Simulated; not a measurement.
Input file:

```yaml
crystal:
  periodic: [false, false, false]
  atoms:
    - { symbol: B, position_ang: [-0.912434, 0.934479, -0.251158] }
    - { symbol: C, position_ang: [0.280012, 0.235826, -0.176736] }
    - { symbol: "N", position_ang: [1.555178, -0.277132, -0.195274] }
    - { symbol: "N", position_ang: [-0.967212, -0.501596, 0.443506] }
    - { symbol: H, position_ang: [-1.732801, 1.772479, -0.46742] }
    - { symbol: H, position_ang: [2.240396, 0.249795, 0.34307] }
    - { symbol: H, position_ang: [1.924634, -0.485732, -1.121211] }
    - { symbol: H, position_ang: [-1.353357, -1.320043, -0.03399] }
    - { symbol: H, position_ang: [-1.034426, -0.608088, 1.459224] }
basis:
  gaussian: { orbitals: def2-SVP }
hamiltonian:
  xc: b3lyp
neb:
  order_check: false
  images: 7
  f_tol: 0.05
  max_iterations: 60
  final_atoms:
    - { symbol: B, position_ang: [-0.73011412, 1.24158756, -0.4689046] }
    - { symbol: C, position_ang: [-0.0448343, 0.08224072, -0.03219518] }
    - { symbol: "N", position_ang: [1.27188794, -0.271173, -0.42334509] }
    - { symbol: "N", position_ang: [-0.59268539, -0.88043511, 0.85496053] }
    - { symbol: H, position_ang: [-1.3070715, 2.20896172, -0.83553997] }
    - { symbol: H, position_ang: [1.92139211, -0.28782746, 0.36623153] }
    - { symbol: H, position_ang: [1.64705598, 0.28855154, -1.18462039] }
    - { symbol: H, position_ang: [-0.71243805, -1.79508946, 0.41379427] }
    - { symbol: H, position_ang: [-1.45320267, -0.58682852, 1.30962991] }
  initial_path:
    images:
      - { positions_ang: [[-0.912434, 0.934479, -0.251158], [0.280012, 0.235826, -0.176736], [1.555178, -0.277132, -0.195274], [-0.967212, -0.501596, 0.443506], [-1.732801, 1.772479, -0.46742], [2.240396, 0.249795, 0.34307], [1.924634, -0.485732, -1.121211], [-1.353357, -1.320043, -0.03399], [-1.034426, -0.608088, 1.459224]] }
      - { positions_ang: [[-0.85868848, 1.01364645, -0.30138872], [0.19578123, 0.19649374, -0.13388668], [1.48885968, -0.27681763, -0.22104689], [-0.89201278, -0.59810972, 0.54411235], [-1.58769632, 1.90115776, -0.5097928], [2.16754393, 0.23551918, 0.33412328], [1.82602841, -0.39471275, -1.15886605], [-1.15301763, -1.4489669, 0.10028749], [-1.18680803, -0.62822214, 1.34646904]] }
      - { positions_ang: [[-0.80494297, 1.0928139, -0.35161944], [0.11155046, 0.15716147, -0.09103737], [1.42254137, -0.27650325, -0.24681978], [-0.81681355, -0.69462343, 0.6447187], [-1.44259164, 2.02983652, -0.55216561], [2.09469185, 0.22124337, 0.32517656], [1.72742282, -0.3036935, -1.19652111], [-0.95267827, -1.57789079, 0.23456497], [-1.33919007, -0.64835628, 1.23371407]] }
      - { positions_ang: [[-0.75119745, 1.17198135, -0.40185016], [0.0273197, 0.11782921, -0.04818805], [1.35622305, -0.27618888, -0.27259267], [-0.74161433, -0.79113715, 0.74532505], [-1.29748697, 2.15851527, -0.59453841], [2.02183978, 0.20696755, 0.31622984], [1.62881723, -0.21267426, -1.23417616], [-0.7523389, -1.70681469, 0.36884246], [-1.4915721, -0.66849041, 1.12095911]] }
      - { positions_ang: [[-0.69745193, 1.25114881, -0.45208088], [-0.05691107, 0.07849694, -0.00533874], [1.28990474, -0.2758745, -0.29836556], [-0.66641511, -0.88765087, 0.8459314], [-1.15238229, 2.28719403, -0.63691121], [1.9489877, 0.19269173, 0.30728312], [1.53021163, -0.12165501, -1.27183122], [-0.55199954, -1.83573858, 0.50311995], [-1.64395414, -0.68862455, 1.00820414]] }
      - { positions_ang: [[-0.70561748, 1.24875849, -0.45628681], [-0.05389188, 0.07943289, -0.01205285], [1.28540054, -0.27469913, -0.32961045], [-0.64798268, -0.88584693, 0.84818868], [-1.19105459, 2.26763595, -0.6865684], [1.94208881, 0.07256193, 0.32202022], [1.55942272, -0.01910337, -1.25002851], [-0.59210917, -1.8255763, 0.48078853], [-1.59626627, -0.66317554, 1.08356058]] }
      - { positions_ang: [[-0.71378302, 1.24636818, -0.46049274], [-0.05087269, 0.08036883, -0.01876696], [1.28089634, -0.27352375, -0.36085533], [-0.62955025, -0.88404299, 0.85044596], [-1.22972689, 2.24807788, -0.73622559], [1.93518991, -0.04756786, 0.33675733], [1.58863381, 0.08344827, -1.22822581], [-0.6322188, -1.81541402, 0.45845711], [-1.5485784, -0.63772654, 1.15891703]] }
      - { positions_ang: [[-0.72194857, 1.24397787, -0.46469867], [-0.04785349, 0.08130478, -0.02548107], [1.27639214, -0.27234838, -0.39210021], [-0.61111782, -0.88223905, 0.85270324], [-1.26839919, 2.2285198, -0.78588278], [1.92829101, -0.16769766, 0.35149443], [1.6178449, 0.18599991, -1.2064231], [-0.67232842, -1.80525174, 0.43612569], [-1.50089054, -0.61227753, 1.23427347]] }
      - { positions_ang: [[-0.73011412, 1.24158756, -0.4689046], [-0.0448343, 0.08224072, -0.03219518], [1.27188794, -0.271173, -0.42334509], [-0.59268539, -0.88043511, 0.85496053], [-1.3070715, 2.20896172, -0.83553997], [1.92139211, -0.28782746, 0.36623153], [1.64705598, 0.28855154, -1.18462039], [-0.71243805, -1.79508946, 0.41379427], [-1.45320267, -0.58682852, 1.30962991]] }
```

Run as:

```bash
$ dft run input.yaml --threads 1 --pin off --max-ram 2048MiB --backend cpu --events-out ev --progress --plain --runs-dir out
```

Hardware: 1 thread of Arm Neoverse V2, on a shared host.

Question: Roughly how long does this run take, and how much memory?

Answer: 4.1 min, with a peak of 0.15 GiB, for 16 band iterations.
